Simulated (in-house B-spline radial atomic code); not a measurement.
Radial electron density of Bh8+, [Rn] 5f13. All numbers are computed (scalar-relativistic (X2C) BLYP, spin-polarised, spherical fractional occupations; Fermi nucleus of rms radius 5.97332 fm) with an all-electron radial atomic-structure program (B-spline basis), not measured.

One-electron X2C: radii and densities carry no picture-change correction, so inner-shell <1/r> comes out high (for 1s by about 2 % at Z = 33, 5 % at 54, 10 % at 75, 30 % at 118) and <r> low.

Columns: r (bohr), 4πr²n(r) (electrons per bohr), bar.

```
0.000187    17.92 ####
0.000231    22.68 #####
0.000287    28.52 ######
0.000355    35.33 #######
 0.00044    43.48 #########
0.000545    53.04 ###########
0.000674    64.09 #############
0.000835    76.89 ###############
 0.00103    91.03 ##################
 0.00128    107.2 #####################
 0.00159    124.3 #########################
 0.00196    141.2 ############################
 0.00243    157.8 ###############################
 0.00301    171.9 ##################################
 0.00373      182 ####################################
 0.00462      186 #####################################
 0.00572    182.9 ####################################
 0.00709    172.6 ##################################
 0.00878    158.1 ###############################
  0.0109    144.5 #############################
  0.0135    139.9 ############################
  0.0167    150.2 ##############################
  0.0207    175.6 ###################################
  0.0256    205.3 #########################################
  0.0317    221.6 ############################################
  0.0392    211.7 ##########################################
  0.0486    184.8 #####################################
  0.0602    172.1 ##################################
  0.0745    192.1 ######################################
  0.0923    217.4 ###########################################
   0.114    202.5 ########################################
   0.142    157.6 ###############################
   0.175    145.9 #############################
   0.217    165.6 #################################
   0.269    150.7 ##############################
   0.333    97.18 ###################
   0.412    65.89 #############
   0.511    65.21 #############
   0.632    59.02 ############
   0.783    42.05 ########
    0.97    27.24 #####
     1.2    16.16 ###
    1.49    7.234 #
    1.84    2.163 
    2.28   0.3672 
    2.83  0.03083 
     3.5 0.001113 
    4.33 1.38e-05
```

On this grid the curve has 4 maxima, near 0.00462, 0.0317, 0.0923, 0.217 bohr.

The 5f up radial function P(r) = rR(r), positive near the nucleus:

| r (bohr) | P |
| --- | --- |
| 0.0135 | 0.001283 |
| 0.0207 | 0.005454 |
| 0.0317 | 0.0214 |
| 0.0486 | 0.07472 |
| 0.0745 | 0.2174 |
| 0.114 | 0.4801 |
| 0.175 | 0.6927 |
| 0.269 | 0.3818 |
| 0.412 | -0.5547 |
| 0.632 | -1.222 |
| 0.97 | -0.9609 |
| 1.49 | -0.3721 |
| 2.28 | -0.06255 |
| 3.5 | -0.002827 |

Run time: the run behind this needed 0.4 s on one thread (processor not recorded).
